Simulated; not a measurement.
A set of 12 reactions (substitution), with CCSD(T)/CBS values in kJ/mol:

```tsv
reaction	ΔE
`CBS[SiH3]` + `N=C(N)O` → `CNC(=N)O` + `BS[SiH3]`	74.0
`Cc1ccc(F)cc1` + `OCCO` → `COCCO` + `Fc1ccccc1`	46.0
`C=C(F)[SiH](O)F` + CH₃NH₂ → `C=C(F)NC` + `O[SiH2]F`	19.3
`C[NH][Al]([F])[F]` + `[F][Cd][SH]` → `C[S][Cd][F]` + `[NH2][Al]([F])[F]`	-20.4
`CB[NH][AlH2]` + `NCCN` → `CNCCN` + `B[NH][AlH2]`	65.3
`C[S][AlH][F]` + `C[S][Ge][OH]` → `C[O][Ge][S]C` + `[F][AlH][SH]`	37.8
`O=[CH][GaH2]` + `C#CO` → `C#COC=O` + `[GaH3]`	-31.3
`C[NH][ZnH]` + `[CH3][GeH]([OH])[SeH]` → `C[O][GeH]([CH3])[SeH]` + `[NH2][ZnH]`	8.1
`B[CH2][GeH2][SeH]` + `[OH][Al]([F])[SH]` → `BC[O][Al]([F])[SH]` + `[GeH3][SeH]`	119.1
`[CH3][Ge@H]1[O][C@@H]1F` + `CO[SiH](S)Cl` → `CO[SiH](Cl)SC` + `F[CH]1[O][GeH2]1`	51.6
`COCBF` + `[SiH3]S` → `COCS[SiH3]` + `BF`	31.5
`FC(F)(F)COB(Cl)Cl` + HI → `FC(F)(F)CI` + `OB(Cl)Cl`	-44.9
```

Computed with an electronic-structure code on PBE0-D4/def2-TZVP structures; ΔE is electronic, products minus reactants. CCSD(T)/CBS adds triple-zeta CCSD(T) − MP2 to the extrapolated MP2 energy (def2 sets, frozen cores). This one scheme is used for every species. DFT in def2-TZVPP. def2 core potentials past Kr. For Cd, Ga, Ge, I, Se outer-core shells are correlated without core-valence functions, which leaves a few kJ/mol of doubt a bond. Scalar relativity is left out up to krypton. One conformer a species, not always the lowest. Close contacts that the SMILES don't draw, and that count in the energies: H···Al 1.95 Å in `CB[NH][AlH2]`.

Problem. Give the mean, mean absolute and largest difference (level minus CCSD(T)/CBS, kJ/mol) for: PBE-D4, PBE0-D4, ωB97X-V, ωB97M-V, B2PLYP, PBE, PBE0, HF/def2-TZVPP, CCSD/def2-TZVPP, CCSD(T)/def2-TZVPP, HF/def2-QZVPP, HF/CBS(def2), MP2/CBS(def2), CCSD/CBS(def2). (An estimate is asked.)

Solution. The program gave:
| level | mean | mean absolute | largest |
| --- | --- | --- | --- |
| PBE-D4 | -1.7 | 4.3 | -12.2 |
| PBE0-D4 | -0.9 | 4.5 | -10.3 |
| ωB97X-V | -3.2 | 6.3 | -18.0 |
| ωB97M-V | -1.3 | 4.0 | -12.2 |
| B2PLYP | -2.6 | 4.7 | -12.0 |
| PBE | -1.3 | 5.0 | -15.3 |
| PBE0 | -0.5 | 5.2 | -13.0 |
| HF/def2-TZVPP | -5.7 | 12.5 | -29.4 |
| CCSD/def2-TZVPP | -0.6 | 4.6 | 9.5 |
| CCSD(T)/def2-TZVPP | -0.8 | 3.4 | 7.9 |
| HF/def2-QZVPP | -5.9 | 12.5 | -30.5 |
| HF/CBS(def2) | -5.9 | 12.6 | -30.7 |
| MP2/CBS(def2) | 0.3 | 5.0 | 12.6 |
| CCSD/CBS(def2) | 0.2 | 1.5 | 4.4 |

The largest T1 diagnostic in the set is 0.017, for `O=[CH][GaH2]` (customary mark 0.02).

CCSD(T)/CBS is a level of theory with its own doubt, and the functionals carry their triple-zeta basis error, so these figures describe this set and don't rank the functionals.

Wall times of runs on species here (2 to 15 atoms): PBE-D4/def2-TZVPP single point (48 runs), 0.4 to 16 s each on 2 to 4 threads, plus one NVIDIA H100 GPU for 4 of the runs; B97M-V/def2-TZVPP single point (38 runs), 0.9 to 15 s each on 2 to 4 threads, plus one NVIDIA H100 GPU for 2 of the runs; MP2/def2-QZVPP single point (35 runs), 3.4 to 42 s each on 2 to 4 threads, plus one NVIDIA H100 GPU for 6 of the runs; PBE0-D4/def2-TZVP vibrational analysis (37 runs), 2.1 s to 4.7 min each on 2 to 4 threads, plus one NVIDIA H100 GPU for 3 of the runs. They ran on various AMD EPYC, Arm Neoverse and Intel Xeon processors (where recorded). Some hosts and some GPUs were shared with other jobs. The program was a development build.
